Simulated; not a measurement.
Nudged elastic band run: BrH$_{5}$Sn

The input (input.yaml):

```yaml
crystal:
  periodic: [false, false, false]
  atoms:
    - { symbol: Sn, position_ang: [0.320234, 0.0, -0.158057] }
    - { symbol: H, position_ang: [0.198637, 0.0, 1.571126] }
    - { symbol: H, position_ang: [1.99036, 0.0, -0.587335] }
    - { symbol: H, position_ang: [-0.445957, 1.4155, -0.77064] }
    - { symbol: H, position_ang: [-0.445957, -1.4155, -0.77064] }
    - { symbol: Br, position_ang: [-3.390463, 0.0, 1.920092] }
    - { symbol: H, position_ang: [-1.978554, 0.0, 2.203552] }
basis:
  gaussian: { orbitals: def2-SVP }
hamiltonian:
  xc: pbe
neb:
  order_check: false
  images: 5
  f_tol: 0.05
  max_iterations: 60
  optimiser: fire
  climbing: immediate
  final_atoms:
    - { symbol: Sn, position_ang: [-0.45997718, -7.99e-05, -0.79759052] }
    - { symbol: H, position_ang: [0.01132017, 0.00030912, 3.64089844] }
    - { symbol: H, position_ang: [0.87626364, -0.00023014, 0.29028495] }
    - { symbol: H, position_ang: [-0.52721899, 1.43095745, -1.75589014] }
    - { symbol: H, position_ang: [-0.52725799, -1.43088354, -1.75623572] }
    - { symbol: Br, position_ang: [-2.54189543, -0.00025923, 0.63497393] }
    - { symbol: H, position_ang: [-0.58293421, 0.00018624, 3.15165705] }
  initial_path:
    images:
      - { positions_ang: [[0.320234, 0.0, -0.158057], [0.198637, 0.0, 1.571126], [1.99036, 0.0, -0.587335], [-0.445957, 1.4155, -0.77064], [-0.445957, -1.4155, -0.77064], [-3.390463, 0.0, 1.920092], [-1.978554, 0.0, 2.203552]] }
      - { positions_ang: [[0.21605488, 0.0, -0.10250157], [0.12387952, 0.0, 1.74686515], [1.87941615, 0.0, -0.57307299], [-0.56479088, 1.41693333, -0.70835557], [-0.56479088, -1.41693333, -0.70835557], [-3.17667143, 0.0, 1.57207913], [-1.66479734, 0.0, 2.18143942]] }
      - { positions_ang: [[0.11187576, 0.0, -0.04694615], [0.04912204, 0.0, 1.92260431], [1.76847229, 0.0, -0.55881097], [-0.68362477, 1.41836667, -0.64607115], [-0.68362477, -1.41836667, -0.64607115], [-2.96287986, 0.0, 1.22406626], [-1.35104069, 0.0, 2.15932684]] }
      - { positions_ang: [[0.00769664, 0.0, 0.00860928], [-0.02563544, 0.0, 2.09834346], [1.65752844, 0.0, -0.54454896], [-0.80245865, 1.4198, -0.58378672], [-0.80245865, -1.4198, -0.58378672], [-2.74908829, 0.0, 0.87605339], [-1.03728403, 0.0, 2.13721427]] }
      - { positions_ang: [[-0.14819464, -2.663e-05, -0.26012399], [-0.0133169, 0.00010304, 2.61252845], [1.39710684, -7.671e-05, -0.26627099], [-0.7107121, 1.42351915, -0.97448786], [-0.7107251, -1.42349451, -0.97460305], [-2.68002401, -8.641e-05, 0.79569357], [-0.88583409, 6.208e-05, 2.47536186]] }
      - { positions_ang: [[-0.30408591, -5.327e-05, -0.52885725], [-0.00099837, 0.00020608, 3.12671345], [1.13668524, -0.00015343, 0.01200698], [-0.61896555, 1.4272383, -1.365189], [-0.61899154, -1.42718903, -1.36541939], [-2.61095972, -0.00017282, 0.71533375], [-0.73438415, 0.00012416, 2.81350945]] }
      - { positions_ang: [[-0.45997718, -7.99e-05, -0.79759052], [0.01132017, 0.00030912, 3.64089844], [0.87626364, -0.00023014, 0.29028495], [-0.52721899, 1.43095745, -1.75589014], [-0.52725799, -1.43088354, -1.75623572], [-2.54189543, -0.00025923, 0.63497393], [-0.58293421, 0.00018624, 3.15165705]] }
```

Run as:

```bash
$ dft run input.yaml --threads 1 --pin off --max-ram 2048MiB --backend cpu --events-out ev --progress --plain --runs-dir out
```

Output, in part (warnings, iteration lines, the closing report on the highest movable image, with atoms numbered from 0):

```
NEB end point (image 0): max|allowed force component| = 2.574e-2 eV/Å (the criterion of neb.relax_end_points is 1.000e-2)
NEB end point (image 6): max|allowed force component| = 1.334e-3 eV/Å (the criterion of neb.relax_end_points is 1.000e-2)
NEB iter   1: max|band force component| = 4.550e0 eV/Å  barrier→ = 1.9861 eV  barrier← = 2.7083 eV  CI = image 3  Δτ_max = 0.0657 Å  (237 SCF iters)
NEB iter   2: max|band force component| = 2.185e0 eV/Å  barrier→ = 1.8878 eV  barrier← = 2.6099 eV  CI = image 3  Δτ_max = 0.0869 Å  (137 SCF iters)
NEB iter   3: max|band force component| = 2.139e0 eV/Å  barrier→ = 1.7224 eV  barrier← = 2.4445 eV  CI = image 3  Δτ_max = 0.0311 Å  (133 SCF iters)
NEB iter   4: max|band force component| = 1.267e0 eV/Å  barrier→ = 1.6644 eV  barrier← = 2.3866 eV  CI = image 3  Δτ_max = 0.0427 Å  (135 SCF iters)
NEB iter   5: max|band force component| = 1.430e0 eV/Å  barrier→ = 1.5624 eV  barrier← = 2.2846 eV  CI = image 3  Δτ_max = 0.0208 Å  (132 SCF iters)
NEB iter   6: max|band force component| = 8.579e-1 eV/Å  barrier→ = 1.5246 eV  barrier← = 2.2468 eV  CI = image 3  Δτ_max = 0.0262 Å  (125 SCF iters)
NEB iter   7: max|band force component| = 1.355e0 eV/Å  barrier→ = 1.4555 eV  barrier← = 2.1777 eV  CI = image 3  Δτ_max = 0.0195 Å  (134 SCF iters)
NEB iter   8: max|band force component| = 7.277e-1 eV/Å  barrier→ = 1.4280 eV  barrier← = 2.1502 eV  CI = image 3  Δτ_max = 0.0220 Å  (125 SCF iters)
NEB iter   9: max|band force component| = 9.914e-1 eV/Å  barrier→ = 1.3767 eV  barrier← = 2.0989 eV  CI = image 3  Δτ_max = 0.0145 Å  (126 SCF iters)
NEB iter  10: max|band force component| = 6.302e-1 eV/Å  barrier→ = 1.3558 eV  barrier← = 2.0780 eV  CI = image 3  Δτ_max = 0.0188 Å  (123 SCF iters)
NEB iter  11: max|band force component| = 9.146e-1 eV/Å  barrier→ = 1.3165 eV  barrier← = 2.0387 eV  CI = image 3  Δτ_max = 0.0132 Å  (124 SCF iters)
NEB iter  12: max|band force component| = 5.530e-1 eV/Å  barrier→ = 1.3000 eV  barrier← = 2.0222 eV  CI = image 3  Δτ_max = 0.0165 Å  (118 SCF iters)
NEB iter  13: max|band force component| = 6.966e-1 eV/Å  barrier→ = 1.2688 eV  barrier← = 1.9910 eV  CI = image 3  Δτ_max = 0.0238 Å  (125 SCF iters)
NEB iter  14: max|band force component| = 6.537e-1 eV/Å  barrier→ = 1.2280 eV  barrier← = 1.9502 eV  CI = image 3  Δτ_max = 0.0306 Å  (126 SCF iters)
NEB iter  15: max|band force component| = 4.214e-1 eV/Å  barrier→ = 1.1830 eV  barrier← = 1.9052 eV  CI = image 3  Δτ_max = 0.0381 Å  (126 SCF iters)
NEB iter  16: max|band force component| = 7.590e-1 eV/Å  barrier→ = 1.1386 eV  barrier← = 1.8608 eV  CI = image 3  Δτ_max = 0.0446 Å  (129 SCF iters)
NEB iter  17: max|band force component| = 3.490e-1 eV/Å  barrier→ = 1.1002 eV  barrier← = 1.8224 eV  CI = image 3  Δτ_max = 0.0569 Å  (131 SCF iters)
NEB iter  18: max|band force component| = 6.325e-1 eV/Å  barrier→ = 1.0671 eV  barrier← = 1.7893 eV  CI = image 3  Δτ_max = 0.0679 Å  (131 SCF iters)
NEB iter  19: max|band force component| = 2.888e-1 eV/Å  barrier→ = 1.0449 eV  barrier← = 1.7671 eV  CI = image 3  Δτ_max = 0.0806 Å  (130 SCF iters)
NEB iter  20: max|band force component| = 9.272e-1 eV/Å  barrier→ = 1.0357 eV  barrier← = 1.7579 eV  CI = image 3  Δτ_max = 0.0910 Å  (129 SCF iters)
NEB iter  21: max|band force component| = 5.584e-1 eV/Å  barrier→ = 1.0404 eV  barrier← = 1.7626 eV  CI = image 3  Δτ_max = 0.0179 Å  (127 SCF iters)
NEB iter  22: max|band force component| = 5.610e-1 eV/Å  barrier→ = 1.0355 eV  barrier← = 1.7577 eV  CI = image 3  Δτ_max = 0.0043 Å  (120 SCF iters)
NEB iter  23: max|band force component| = 2.995e-1 eV/Å  barrier→ = 1.0345 eV  barrier← = 1.7567 eV  CI = image 3  Δτ_max = 0.0065 Å  (90 SCF iters)
NEB iter  24: max|band force component| = 1.708e-1 eV/Å  barrier→ = 1.0325 eV  barrier← = 1.7547 eV  CI = image 3  Δτ_max = 0.0015 Å  (102 SCF iters)
NEB iter  25: max|band force component| = 1.668e-1 eV/Å  barrier→ = 1.0316 eV  barrier← = 1.7538 eV  CI = image 3  Δτ_max = 0.0030 Å  (87 SCF iters)
NEB iter  26: max|band force component| = 1.637e-1 eV/Å  barrier→ = 1.0300 eV  barrier← = 1.7522 eV  CI = image 3  Δτ_max = 0.0045 Å  (96 SCF iters)
NEB iter  27: max|band force component| = 1.586e-1 eV/Å  barrier→ = 1.0277 eV  barrier← = 1.7499 eV  CI = image 3  Δτ_max = 0.0058 Å  (101 SCF iters)
NEB iter  28: max|band force component| = 1.512e-1 eV/Å  barrier→ = 1.0250 eV  barrier← = 1.7472 eV  CI = image 3  Δτ_max = 0.0072 Å  (101 SCF iters)
NEB iter  29: max|band force component| = 1.412e-1 eV/Å  barrier→ = 1.0220 eV  barrier← = 1.7442 eV  CI = image 3  Δτ_max = 0.0084 Å  (108 SCF iters)
NEB iter  30: max|band force component| = 1.280e-1 eV/Å  barrier→ = 1.0191 eV  barrier← = 1.7413 eV  CI = image 3  Δτ_max = 0.0106 Å  (109 SCF iters)
NEB iter  31: max|band force component| = 1.094e-1 eV/Å  barrier→ = 1.0161 eV  barrier← = 1.7383 eV  CI = image 3  Δτ_max = 0.0130 Å  (115 SCF iters)
NEB iter  32: max|band force component| = 9.745e-2 eV/Å  barrier→ = 1.0133 eV  barrier← = 1.7355 eV  CI = image 3  Δτ_max = 0.0156 Å  (129 SCF iters)
NEB iter  33: max|band force component| = 9.519e-2 eV/Å  barrier→ = 1.0113 eV  barrier← = 1.7335 eV  CI = image 3  Δτ_max = 0.0190 Å  (132 SCF iters)
NEB iter  34: max|band force component| = 8.588e-2 eV/Å  barrier→ = 1.0104 eV  barrier← = 1.7326 eV  CI = image 3  Δτ_max = 0.0242 Å  (135 SCF iters)
NEB iter  35: max|band force component| = 9.186e-2 eV/Å  barrier→ = 1.0110 eV  barrier← = 1.7332 eV  CI = image 3  Δτ_max = 0.0019 Å  (132 SCF iters)
NEB iter  36: max|band force component| = 7.184e-2 eV/Å  barrier→ = 1.0109 eV  barrier← = 1.7331 eV  CI = image 3  Δτ_max = 0.0038 Å  (90 SCF iters)
NEB iter  37: max|band force component| = 8.537e-2 eV/Å  barrier→ = 1.0108 eV  barrier← = 1.7330 eV  CI = image 3  Δτ_max = 0.0054 Å  (94 SCF iters)
NEB iter  38: max|band force component| = 5.816e-2 eV/Å  barrier→ = 1.0107 eV  barrier← = 1.7329 eV  CI = image 3  Δτ_max = 0.0069 Å  (104 SCF iters)
NEB iter  39: max|band force component| = 6.915e-2 eV/Å  barrier→ = 1.0105 eV  barrier← = 1.7327 eV  CI = image 3  Δτ_max = 0.0080 Å  (104 SCF iters)
NEB iter  40: max|band force component| = 5.631e-2 eV/Å  barrier→ = 1.0103 eV  barrier← = 1.7325 eV  CI = image 3  Δτ_max = 0.0089 Å  (104 SCF iters)
NEB iter  41: max|band force component| = 5.459e-2 eV/Å  barrier→ = 1.0102 eV  barrier← = 1.7324 eV  CI = image 3  Δτ_max = 0.0011 Å  (101 SCF iters)
NEB iter  42: max|band force component| = 4.773e-2 eV/Å  barrier→ = 1.0102 eV  barrier← = 1.7324 eV  CI = image 3  Δτ_max = 0.0000 Å  (213 SCF iters)
Total energy: -75937.55235524 eV, -2790.6535767333 hartree
Atom 0 at    -0.179870    -0.000000    -0.135643 Å, force     0.008519    -0.000000     0.001267 eV/Å
Atom 1 at    -0.041976    -0.000001     1.883946 Å, force    -0.001359     0.000000    -0.019280 eV/Å
Atom 2 at     1.563103     0.000001    -0.021934 Å, force     0.014247    -0.000000     0.001045 eV/Å
Atom 3 at    -0.681914     1.494900    -0.813755 Å, force     0.000156    -0.000578     0.000912 eV/Å
Atom 4 at    -0.681914    -1.494900    -0.813755 Å, force     0.000156     0.000578     0.000912 eV/Å
Atom 5 at    -2.749237     0.000000     1.380649 Å, force    -0.009193    -0.000000     0.015409 eV/Å
Atom 6 at    -0.979892    -0.000000     1.928591 Å, force    -0.012526     0.000000    -0.000264 eV/Å
Dipole moment:     0.647152     0.000000    -0.354835 e Å
```

The run converged. Another band between the same ends (5 images) ends at a top of the same energy, where a vibrational analysis finds 2 clearly imaginary modes. The orbitals stay closed-shell, which can raise the energy where a bond breaks towards radicals; this wasn't checked here.

Final band (atoms are numbered from 1 in the order of the input):

```csv
image,path coordinate (Å),energy (eV),Sn1–H2 (Å),Br6–H7 (Å),Sn1–Br6 (Å)
0,0.00,0.00,1.73,1.44,4.25
1,0.60,0.04,1.74,1.45,3.78
2,1.19,0.35,1.79,1.51,3.33
3,1.80,1.01,2.02,1.85,2.98
4,2.79,-0.10,2.66,2.35,2.60
5,3.79,-0.65,3.52,2.69,2.53
6,4.79,-0.72,4.46,3.19,2.53
```

The run took 7.6 min on 1 thread of Arm Neoverse V2, on a shared host, peak memory 0.15 GiB.
